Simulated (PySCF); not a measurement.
Electric field gradients of trans-RuCl2(CO)4 (SMILES [O+]#[C-]->[Ru]([Cl])([Cl])(<-[C-]#[O+])(<-[C-]#[O+])<-[C-]#[O+])

Bonds: Ru1-Cl2 2.405 Å, Ru1-Cl3 2.405 Å, Ru1-C4 1.957 Å, Ru1-C6 1.958 Å, Ru1-C8 1.957 Å, Ru1-C10 1.958 Å, C4-O5 1.130 Å, C6-O7 1.130 Å, C8-O9 1.130 Å, C10-O11 1.130 Å.

Method: field gradients with picture change at PBE0/pcSseg-1 (x2c-TZVPall-2c with s functions decontracted on Ru, pcSseg-1 with s functions decontracted on Cl), two-component X2C with spin–orbit coupling (screened-nuclear two-electron part), isolated molecule, Gaussian nuclear model, PBE0-D3(BJ)/def2-SVP geometry; PySCF 2.14.0.

Quadrupole moments (barn): 35Cl -0.08165, 17O -0.02558.

Problem. Give Vzz, the asymmetry η and eQq/h.

Solution. 
```
nucleus         atoms  Vzz (au)     η  eQq/h (MHz)
   35Cl       Cl2/Cl3     2.971  0.00        -57.0
    17O  O5/O7/O9/O11    -0.389  0.31         2.34
```

Problem. Where would the pure NQR of 35Cl at Cl2/Cl3 lie?

Solution. I = 3/2: ν = ½|eQq/h|(1 + η²/3)^½ = 29 MHz, an estimate for the free molecule; solids mostly lie some per cent lower.

Problem. What do the heavy atoms' gradients become without picture change?

Solution. 
| atoms | with picture change | without |
| --- | --- | --- |
| Ru1 | 0.741 | 0.861 |

Vzz in au. Without picture change the untransformed operator acts on decoupled orbitals, whose amplitude near the nucleus is too large.

Run time: the PySCF run behind this (11 atoms in its input) needed 12 min on one thread of Arm Neoverse V2, with a peak memory of 2.1 GiB. The host was shared, so the time is rough.
